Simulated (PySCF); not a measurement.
BiBr3, charge -1, doublet, at a GFN2-xTB geometry (such geometries of metal compounds can be far from the true shape) (a state made from the parent by changing its charge; the spin is typed, not shown lowest) (core potentials on Bi); DF-M062X/def2-SV(P) run with PySCF.

A correct input:

Input for PySCF:
```python
from pyscf import gto, scf, dft

mol = gto.M(
    atom='''
Bi
Br 1 2.810173
Br 1 2.810173 2 120.000000
Br 1 2.810173 3 120.000000 2 -180.000000
''',
    basis='def2-sv(p)',
    ecp={'Bi': 'def2-sv(p)'},
    charge=-1,
    spin=1,
    verbose=4,
)

mf = dft.UKS(mol)
mf.xc = 'm062x'
mf = mf.density_fit(auxbasis='def2-universal-jkfit')
mf.kernel()
mf.analyze()
```

It converges to -7936.38539 Eh.

Edit:
```diff
     spin=1,
+    max_memory=4,
 )
```

Question: Predict the outcome of the edited job.

Answer: max_memory was typed in GB, but PySCF reads MB. The program accepts it and gives the same energy as the correct input, -7936.38539 Eh, so here the slip does no harm.

Edit:
```diff
     ecp={'Bi': 'def2-sv(p)'},
-    charge=-1,
     spin=1,
```

Question: Predict the outcome of the edited job.

Answer: The charge was left out. The program stops before any SCF cycle: `RuntimeError: Electron number 128 and spin 1 are not consistent`.

Edit:
```diff
 mf.xc = 'm062x'
+mf.max_cycles = 200
+mf.conv_tol = 1e-2
 mf = mf.density_fit(auxbasis='def2-universal-jkfit')
```

Question: What happens when this is run?

Answer: mf.max_cycles is no attribute (max_cycle is), and conv_tol is loose. The run ends without an error and gives nearly the same energy, 70.7 µEh from the correct input's -7936.38539 Eh.

Edit:
```diff
     charge=-1,
-    spin=1,
+    spin=3,
 )
```

Question: Predict the outcome of the edited job.

Answer: The spin was typed as 3, another state of the same parity. The run ends without an error, but with the wrong result: -7936.24999 Eh against -7936.38539 Eh for the correct input (85.0 kcal/mol). Signs: electrons (alpha, beta) 66, 63 in place of 65, 64; <S^2> 3.76 in place of 0.76.
